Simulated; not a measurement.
Coulomb parameter of the 3d shell of the nickel ion Ni2+ in the model configuration [Ar] 3d6.5 4s1.5, as a second difference U = [E(n + 0.25) + E(n - 0.25) - 2 E(n)] / (0.25)^2 with all orbitals relaxed. "Bare": the charge of the atom changes with n. "Screened": the 4s shell takes up the change at fixed total charge, which measures U(3d,3d) + U(4s,4s) - 2 U(3d,4s). Method: Dirac Kohn-Sham, PBE, spin-unpolarised, spherical densities, finite nucleus; open shells are shared between the two j in proportion to 2j + 1; Fermi nuclear charge, rms radius 3.7757 fm; computed with a radial shooting solver on a logarithmic mesh with Libxc functionals. Estimate both.

Answer. U(bare) = 19.282 eV, U(screened by 4s) = 5.172 eV.

Time and hardware: 5 timed runs behind this needed 0.12 to 0.13 s of wall time each (median 0.13 s), on one thread (processor not recorded).
